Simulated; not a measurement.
Isolated molecules relaxed with PBE0-D4/def2-TZVP; ΔE leaves out vibrations. CCSD(T)/CBS is the MP2 limit (def2-TZVPP, def2-QZVPP) plus CCSD(T) − MP2 in def2-TZVPP, frozen cores. Functionals use def2-TZVPP. For Br outer-core shells are correlated without core-valence functions, which leaves a few kJ/mol of doubt a bond. Scalar relativity is left out up to krypton. One conformer a species, not always the lowest.

Consider the redistribution: `C[Si](C)(C)[O][Cu]` + `[CH3][Zn][Br]` → `[Cu][Br]` + `[CH3][Zn][O][Si](C)(C)C`.

```tsv
level	ΔE (eV)
B97M-V	-0.40
BHLYP-D4	-0.54
ωB97X-V	-0.47
HF/CBS(def2)	-0.67
```

Question: What does CCSD(T)/CBS give? (Estimate.)

Answer: the program gave: -0.47 eV. The listed levels differ from it by 0.07, -0.07, 0.00, -0.20 eV.

Largest T1 diagnostic among the species: 0.025, so the coupled-cluster value is less sure than usual.

From r2SCAN to r2SCAN0 (25 % exact exchange), in def2-TZVPP and without D4, ΔE moves by −0.09 eV. Leaving LDA and LC-ωPBE aside and taking each functional with its dispersion term where it has one, the values, not all of them listed here, spread over 0.20 eV, from BHLYP-D4 to revPBE-D4. LDA lies −0.04 eV from PBE without D4.

CCSD(T)/CBS has its own doubt, a few kJ/mol and more with outer-core shells, so smaller differences from it don't rank the levels.

Wall-clock times of runs on species here: PBE0-D4/def2-TZVP vibrational analysis (3 runs), 14 s to 3 min each. They ran on 2 to 4 threads of AMD EPYC 7R13 or Arm Neoverse V1, plus one NVIDIA H100 GPU for one of the runs. Shared hosts and GPUs; development build.
